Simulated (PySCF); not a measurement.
A geometry optimisation on AuCl3(NCMe), `CC#[N]->[Au]([Cl])([Cl])[Cl]`.

Method: PBE0-D3(BJ)/def2-SVP geometry optimisation, gas phase, def2 core potentials past Kr (PySCF 2.14.0). Start geometry: GFN2-xTB. The input is one job of a driver script: a line of settings, then coordinates in Å.

Input:
```
{"job": {"xc": "PBE0", "basis": "def2-SVP", "d3": "d3bj", "grid": 1, "maxiter": 30, "shake": 0.03, "kind": "geom"}, "charge": 0, "multiplicity": 1}
Au     0.190770     2.119560     0.069450
Cl     2.375850     2.623900     0.112490
Cl    -0.209310     4.356070    -0.253910
Cl    -2.067790     2.123280     0.030030
N      0.251460     0.153570     0.158070
C      0.081100    -0.942300     0.077550
C     -0.070740    -2.363680    -0.038520
H     -0.212490    -2.597140    -1.103660
H     -0.981370    -2.646390     0.593540
H      0.767190    -2.903620     0.359360
```

Problem. Estimate the output.

Solution. 
```
step   0  E = -1647.97618568  max force = 0.103608
step   1  E = -1647.99291465  max force = 0.025469
step   2  E = -1647.99494313  max force = 0.027240
step   3  E = -1647.99708366  max force = 0.005507
step   4  E = -1647.99729105  max force = 0.002357
step   5  E = -1647.99743226  max force = 0.002747
step   6  E = -1647.99756731  max force = 0.002870
step   7  E = -1647.99763715  max force = 0.001354
step   8  E = -1647.99767231  max force = 0.000470
step   9  E = -1647.99768236  max force = 0.000404
optimisation converged
```

Energies in Eh; «max force» is the largest Cartesian gradient component in Eh/bohr.

Problem. Give the first gradient maximum in eV/Å.

Solution. With 1 Eh/bohr = 51.422 eV/Å, 5.328 eV/Å.

In short: final energy -1647.99768 Eh after 9 steps; dipole 10.15 D.

Hardware: one thread of an Arm Neoverse V2, shared host. Cost: 2.1 min of wall time, 0.57 GiB resident at most.
Labels such as C1 count atoms from 1, the log's own numbers from 0.
